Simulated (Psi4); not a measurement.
Someone meant to run HF/3-21G (Psi4) on C2H5S (SMILES [CH2]SC), doublet, at a GFN2-xTB geometry.

The Psi4 input:
```
memory 2 GB

molecule mol {
0 2
C     0.005961    1.318105   -0.607329
S    -0.171148    0.115116    0.583727
C     0.222020   -1.373632   -0.385197
H     0.710619    1.157904   -1.399658
H    -0.226497    2.316277   -0.297022
H     0.132268   -2.225304    0.280552
H    -0.483491   -1.459379   -1.206035
H     1.237578   -1.298185   -0.762312
units bohr
}

set {
  basis 3-21g
  reference uhf
}

energy('scf')
print_variables()
```

It wrote (shortened):

```
   => Loading Basis Set <=

    Name: 3-21G
    Role: ORBITAL
    Keyword: BASIS

         ---------------------------------------------------------
                                   SCF
               by Justin Turney, Rob Parrish, Andy Simmonett
                          and Daniel G. A. Smith
                              UHF Reference
         ---------------------------------------------------------

  ==> Geometry <==

    Molecular point group: c1
    Full point group: C1

    Geometry (in Bohr), charge = 0, multiplicity = 2:

       Center              X                  Y                   Z               Mass
    ------------   -----------------  -----------------  -----------------  -----------------
         C            0.028169759901     1.293622929321    -0.662100759368    12.000000000000
         S           -0.148939240099     0.090633929321     0.528955240632    31.972071174400
         C            0.244228759901    -1.398114070679    -0.439968759368    12.000000000000
         H            0.732827759901     1.133421929321    -1.454429759368     1.007825032230
         H           -0.204288240099     2.291794929321    -0.351793759368     1.007825032230
         H            0.154476759901    -2.249786070679     0.225780240632     1.007825032230
         H           -0.461282240099    -1.483861070679    -1.260806759368     1.007825032230
         H            1.259786759901    -1.322667070679    -0.817083759368     1.007825032230

  Running in c1 symmetry.

  Rotational constants: A =      2.45815  B =      0.97487  C =      0.72847 [cm^-1]
  Rotational constants: A =  73693.54530  B =  29226.00602  C =  21838.84054 [MHz]
  Nuclear repulsion =  197.174550443138287

  Charge       = 0
  Multiplicity = 2
  Electrons    = 33
  Nalpha       = 17
  Nbeta        = 16

  ==> Algorithm <==

  SCF Algorithm Type is DF.
  DIIS enabled.
  MOM disabled.
  Fractional occupation disabled.
  Guess Type is SAD.
  Energy threshold   = 1.00e-06
  Density threshold  = 1.00e-06
  Integral threshold = 1.00e-12

  ==> Primary Basis <==

  Basis Set: 3-21G
    Blend: 3-21G
    Number of shells: 27
    Number of basis functions: 41
    Number of Cartesian functions: 41
    Spherical Harmonics?: false
    Max angular momentum: 1

   => Loading Basis Set <=

    Name: (3-21G AUX)
    Role: JKFIT
    Keyword: DF_BASIS_SCF

  ==> Integral Setup <==

  SCF_SUBTYPE=INCORE selected. In-core MEM_DF algorithm will be used.
  Using in-core AOs.

[...]
   @DF-UHF iter   9:  -467.04034460408303   -2.44754e-07   2.01397e-06 DIIS
   @DF-UHF iter  10:  -467.04034463757148   -3.34884e-08   6.76532e-07 DIIS
  Energy and wave function converged.

  ==> Post-Iterations <==

   @Spin Contamination Metric:   5.001577315E-03
   @S^2 Expected:                7.500000000E-01
   @S^2 Observed:                7.550015773E-01
   @S   Expected:                5.000000000E-01
   @S   Observed:                5.000000000E-01

    Orbital Energies [Eh]
    ---------------------

    Alpha Occupied:

[...]
    Alpha Virtual:

[...]
    Beta Occupied:

[...]
      16A     -0.369169

    Beta Virtual:

[...]
      41A      3.887931

    Final Occupation by Irrep:
              A
    DOCC [    16 ]
    SOCC [     1 ]
    NA   [    17 ]
    NB   [    16 ]

  @DF-UHF Final Energy:  -467.04034463757148

   => Energetics <=

    Nuclear Repulsion Energy =            197.1745504431382869
    One-Electron Energy =               -1025.4513664728667663
    Two-Electron Energy =                 361.2364713921570001
    Total Energy =                       -467.0403446375714793

  UHF NO Occupations:
  HONO-2 :   15  A 1.9995470
  HONO-1 :   16  A 1.9981102
  HONO-0 :   17  A 1.0000000
  LUNO+0 :   18  A 0.0018898
  LUNO+1 :   19  A 0.0004530
  LUNO+2 :   20  A 0.0000793
  LUNO+3 :   21  A 0.0000415

Computation Completed

Properties will be evaluated at   0.000000,   0.000000,   0.000000 [a0]

Properties computed using the SCF density matrix

 Multipole Moments:

 ------------------------------------------------------------------------------------
     Multipole            Electronic (a.u.)      Nuclear  (a.u.)        Total (a.u.)
 ------------------------------------------------------------------------------------

 L = 1.  Multiply by 2.5417464519 to convert [e a0] to [Debye]
 Dipole X            :         -0.3341134            0.7328841            0.3987707
 Dipole Y            :          0.3145562           -0.8079013           -0.4933451
 Dipole Z            :          1.1813415           -1.8074671           -0.6261256
 Magnitude           :                                                    0.8913140

 ------------------------------------------------------------------------------------

  Variable Map:
  ----------------------------------------------------------------------------
[...]
  Array Variable Map:
  ----------------------------------------------------------------------------
[...]
[...]
```

### Question
Find the mistake and give the fix.

### Answer
Units bohr was typed over coordinates in ångström. The run ends without an error, but with the wrong result: -467.04034 Eh against -473.70997 Eh for the correct input (6.67 Eh). Signs: nuclear repulsion 197.17 Eh in place of 104.34 Eh. Mend: drop the line.
```diff
-units bohr
 }
```
